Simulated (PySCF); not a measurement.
## How methods differ on the ionisation energy of Rn⁴⁸⁺

Rn⁴⁸⁺ [Kr] 4d2 (3F) → Rn⁴⁹⁺ [Kr] 4d1 (2D), as a difference of total energies. Computed with PySCF 2.14 in an uncontracted even-tempered set (18 s from 6.1 bohr⁻², ratio 2.5; 14 p from 8 bohr⁻², ratio 2.5; 8 d from 8 bohr⁻², ratio 2.5; 4 f from 32 bohr⁻², ratio 2.7; 3 g from 49 bohr⁻², ratio 2.7), with the spin-free X2C one-electron Hamiltonian (Gaussian nucleus). Correlated levels: outer shells: [Ar] 3d10 frozen; virtual orbitals above 40 to 60 times the deepest correlated orbital energy dropped. The calculations carry no spin-orbit coupling.

```csv
method,ionisation energy (eV)
UHF,2584.9
LDA,2586.3
PBE,2586.6
PBE0,2586.6
r2SCAN,2586.5
MP2 (outer shells),2584.6
SCS-MP2 (outer shells),2584.6
```

Spin-orbit coupling is strong in these open shells (close to jj coupling). The scalar numbers leave it out and a first-order estimate fails, so it can dominate the gap to the real levels.

Breit and QED terms and the two-electron picture change are absent.

For comparison: 2606 ± 4 eV (theoretical estimate listed by NIST; NIST Atomic Spectra Database, ionization energies).
